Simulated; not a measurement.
ZrCp2Cl2 (C10H10Cl2Zr), relaxed as a singlet with RKS PBE-D4/def2-SVP, starting from the GFN2-xTB geometry. Force threshold 0.03 eV/Å.

In the def2 sets Zr takes a core potential; there is no spin–orbit coupling. The relaxation made no stability test and no search for a lower SCF solution.

Start:

Cartesian coordinates in Å:
```
Zr 0.475 -0.269 -0.428
C -1.958 0.145 -0.130
C -1.812 -1.174 -0.619
C -1.317 -1.093 -1.945
C -1.137 0.269 -2.262
C -1.511 1.038 -1.134
H -2.456 0.426 0.790
H -2.150 -2.079 -0.126
H -1.186 -1.927 -2.625
H -0.851 0.663 -3.230
H -1.593 2.119 -1.108
C 0.389 1.228 1.560
C 1.687 1.339 1.014
C 2.332 0.088 1.163
C 1.435 -0.793 1.809
C 0.230 -0.095 2.046
H -0.302 2.049 1.715
H 2.147 2.248 0.645
H 3.364 -0.129 0.908
H 1.667 -1.795 2.150
H -0.601 -0.462 2.637
Cl 1.247 -2.436 -0.802
Cl 1.901 0.641 -2.030
```

Question: Estimate the energy that the relaxation releases and the steps that it takes.

Answer: 42.0 kJ/mol, in 5 steps; 24 s on 4 threads of Arm Neoverse V2 on a shared host. No frequencies were taken in this run, so the end may be a saddle point.

Question: Does the start keep its bonding?

Answer: By distances, no bond broke or formed. The bond that changes most is Zr1–Cl23, from 2.33 to 2.43 Å (atoms count from 1).

Question: Predict the relaxed structure.

Answer: 
Cartesian coordinates in Å:
```
Zr 0.475 -0.274 -0.429
C -1.999 0.141 -0.130
C -1.875 -1.183 -0.637
C -1.382 -1.096 -1.977
C -1.191 0.274 -2.289
C -1.547 1.045 -1.140
H -2.378 0.419 0.860
H -2.114 -2.108 -0.099
H -1.152 -1.945 -2.631
H -0.788 0.670 -3.227
H -1.506 2.139 -1.062
C 0.398 1.246 1.575
C 1.718 1.369 1.062
C 2.374 0.112 1.222
C 1.468 -0.780 1.863
C 0.239 -0.092 2.066
H -0.357 2.041 1.606
H 2.146 2.260 0.589
H 3.389 -0.131 0.886
H 1.667 -1.829 2.110
H -0.657 -0.506 2.543
Cl 1.167 -2.581 -0.705
Cl 1.905 0.811 -2.060
```
Bond lengths: 10 × C–C 1.42 to 1.43 Å; 10 × C–Zr 2.51 to 2.56 Å; 2 × Cl–Zr 2.42 to 2.43 Å; 10 × C–H 1.10 Å.
